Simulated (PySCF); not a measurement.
HO$_{3}$W, charge +1, singlet, geometry from GFN2-xTB (such geometries of metal compounds can be far from the true shape) (the multiplicity is a formal guess) (core potentials on W).

Input for PySCF:
```python
from pyscf import gto, scf, dft, solvent

mol = gto.Mole()
mol.atom = '''
    W     0.074009    0.072656    0.097641
    O     1.383395   -0.652775   -0.783605
    O    -0.725361   -1.074374    1.128497
    O    -1.122105    0.892005   -1.040831
    H    -1.764103    1.304607   -1.657882
'''
mol.basis = 'def2-svp'
mol.ecp = {'W': 'def2-svp'}
mol.charge = 1
mol.spin = 0
mol.verbose = 3
mol.build()

mf = dft.RKS(mol)
mf.xc = 'm062x'
mf = mf.PCM()
mf.with_solvent.method = 'SS(V)PE'
mf.with_solvent.eps = 4.7113
mf.kernel()
mf.analyze()
```

### Question
What does this run give for the nuclear repulsion energy, HOMO-LUMO gap, HOMO energy, number of basis functions, total energy?

### Answer

- nuclear repulsion energy = 144.2447 Eh
- HOMO-LUMO gap = 7.07 eV
- HOMO energy = -13.23 eV
- number of basis functions = 79
- total energy = -292.8047 Eh
